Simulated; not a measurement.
Mg3+, 9 electrons, occupied as [He] 2s2 2p4 3p1 (not the ground configuration). Method: scalar-relativistic Kohn-Sham, PBEsol, spin-polarised, spherical densities, finite nucleus; open shells are filled with parallel spins first; Fermi nuclear charge, rms radius 3.057 fm; computed with a radial shooting solver on a logarithmic mesh with Libxc functionals.

Normalised radial functions P(r) = r R(r), r in bohr:

| r | 2p up | 3s up | 3d up |
|---|---|---|---|
| 0.01562 | 0.0135 | 0.1044 | 0.0000 |
| 0.01761 | 0.0169 | 0.1148 | 0.0000 |
| 0.01986 | 0.0211 | 0.1257 | 0.0000 |
| 0.02239 | 0.0265 | 0.1372 | 0.0001 |
| 0.02525 | 0.0330 | 0.1490 | 0.0001 |
| 0.02846 | 0.0412 | 0.1611 | 0.0001 |
| 0.03209 | 0.0512 | 0.1731 | 0.0002 |
| 0.03618 | 0.0635 | 0.1847 | 0.0002 |
| 0.0408 | 0.0785 | 0.1956 | 0.0003 |
| 0.046 | 0.0968 | 0.2052 | 0.0004 |
| 0.05186 | 0.1190 | 0.2129 | 0.0006 |
| 0.05848 | 0.1455 | 0.2181 | 0.0009 |
| 0.06593 | 0.1773 | 0.2198 | 0.0012 |
| 0.07434 | 0.2149 | 0.2173 | 0.0016 |
| 0.08382 | 0.2590 | 0.2094 | 0.0023 |
| 0.0945 | 0.3103 | 0.1954 | 0.0032 |
| 0.1066 | 0.3693 | 0.1741 | 0.0043 |
| 0.1201 | 0.4361 | 0.1449 | 0.0059 |
| 0.1355 | 0.5107 | 0.1071 | 0.0081 |
| 0.1527 | 0.5927 | 0.0607 | 0.0109 |
| 0.1722 | 0.6808 | 0.0059 | 0.0147 |
| 0.1942 | 0.7734 | -0.0560 | 0.0197 |
| 0.2189 | 0.8679 | -0.1231 | 0.0262 |
| 0.2468 | 0.9609 | -0.1926 | 0.0346 |
| 0.2783 | 1.0483 | -0.2605 | 0.0453 |
| 0.3138 | 1.1253 | -0.3219 | 0.0588 |
| 0.3538 | 1.1862 | -0.3711 | 0.0756 |
| 0.3989 | 1.2259 | -0.4021 | 0.0964 |
| 0.4497 | 1.2396 | -0.4089 | 0.1215 |
| 0.5071 | 1.2240 | -0.3866 | 0.1517 |
| 0.5717 | 1.1776 | -0.3318 | 0.1871 |
| 0.6446 | 1.1012 | -0.2436 | 0.2280 |
| 0.7268 | 0.9981 | -0.1241 | 0.2744 |
| 0.8195 | 0.8742 | 0.0211 | 0.3258 |
| 0.9239 | 0.7372 | 0.1830 | 0.3812 |
| 1.042 | 0.5962 | 0.3495 | 0.4392 |
| 1.175 | 0.4605 | 0.5067 | 0.4975 |
| 1.324 | 0.3380 | 0.6405 | 0.5534 |
| 1.493 | 0.2346 | 0.7383 | 0.6035 |
| 1.684 | 0.1532 | 0.7911 | 0.6436 |
| 1.898 | 0.0934 | 0.7923 | 0.6670 |
| 2.14 | 0.0526 | 0.7411 | 0.6667 |
| 2.413 | 0.0270 | 0.6454 | 0.6382 |
| 2.721 | 0.0125 | 0.5213 | 0.5818 |
| 3.068 | 0.0051 | 0.3889 | 0.5029 |
| 3.459 | 0.0019 | 0.2670 | 0.4108 |
| 3.9 | 0.0006 | 0.1675 | 0.3152 |
| 4.397 | 0.0002 | 0.0951 | 0.2250 |
| 4.957 | 0.0000 | 0.0482 | 0.1477 |
| 5.589 | 0.0000 | 0.0215 | 0.0881 |
| 6.302 | 0.0000 | 0.0083 | 0.0472 |
| 7.106 | 0.0000 | 0.0028 | 0.0225 |
| 8.012 | 0.0000 | 0.0008 | 0.0094 |

2p up: eigenvalue -117.04 eV, 0 radial nodes, <r> = 0.606 bohr, 90 % of the charge inside 1.01 bohr. 3s up (empty): eigenvalue -37.656 eV, 2 radial nodes at r = 0.174, 0.806 bohr, <r> = 1.99 bohr, 90 % of the charge inside 2.92 bohr. 3d up (empty): eigenvalue -21.558 eV, 0 radial nodes, <r> = 2.36 bohr, 90 % of the charge inside 3.63 bohr.

The calculation behind this took 0.15 s (wall time) on one thread (processor not recorded).
